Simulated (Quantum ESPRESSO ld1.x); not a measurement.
Task: The table gives one normalised radial function P(r) = r R(r) of Th40+ in [Ar] 3d10 4s2 4p5 4d10 4f4 5d1 (r in bohr). Calculated with ld1.x of Quantum ESPRESSO 7.5: scalar-relativistic Kohn-Sham, LDA (Slater exchange, Perdew-Wang correlation), spin-polarised, spherical densities, point nucleus; open shells are filled with parallel spins first (spin-orbit coupling, left out, can overturn this in heavy ions).

r	P
0.001793	0.4131
0.002316	0.4709
0.002992	0.5259
0.003896	0.5721
0.005033	0.5958
0.006553	0.5825
0.008465	0.5144
0.01093	0.3728
0.01424	0.1368
0.01839	-0.1730
0.02395	-0.5303
0.03094	-0.8160
0.03996	-0.8973
0.05204	-0.6166
0.06722	0.0372
0.08683	0.8415
0.1131	1.3048
0.146	0.8931
0.1902	-0.3978
0.2457	-1.7030
0.3173	-2.1290
0.4132	-1.5233
0.5338	-0.6657
0.6895	-0.1663
0.8978	-0.0194
1.16	-0.0010
1.51	0.0000
1.951	0.0000

Which n and l does it have? It may be an empty orbital.

Result: n = 4, l = 0: the number of nodes gives n - l - 1 = 3, the rise at small r (about r^(l+1), flatter next to the nucleus through relativity) gives l, and the extent must fit the shell. The curve is that of 4s down; the table hardly tells the two spins apart. 4s down: eigenvalue -2763.6 eV, 3 radial nodes at r = 0.0161, 0.0664, 0.177 bohr, <r> = 0.317 bohr, 90 % of the charge inside 0.450 bohr.

Run time: the run behind this took 1 s on one thread (processor not recorded).
